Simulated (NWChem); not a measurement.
```json
[
 {"": "A", "SMILES": "[F][Ga]([F])[AsH2]", "formula": "GaAsH2F2", "geometry optimised at": "PBE0/def2-SVP"},
 {"": "B", "SMILES": "[Ba]=[O]", "formula": "BaO", "geometry optimised at": "PBE0/def2-SVP"},
 {"": "C", "SMILES": "[O]=[Sr]", "formula": "SrO", "geometry optimised at": "PBE0/def2-SVP"},
 {"": "D", "SMILES": "[O]=[Zn]", "formula": "ZnO", "geometry optimised at": "PBE0/def2-SVP"}
]
```

Task: Rank by lowest singlet excitation energy, lowest first, as NWChem gives it at B3LYP/def2-SVPD, TDA; def2 core potentials past Kr. Flexible species stand in one conformer each, which need not be the lowest.

Result: D (0.86 eV), C (1.76 eV), B (2.02 eV), A (5.85 eV)
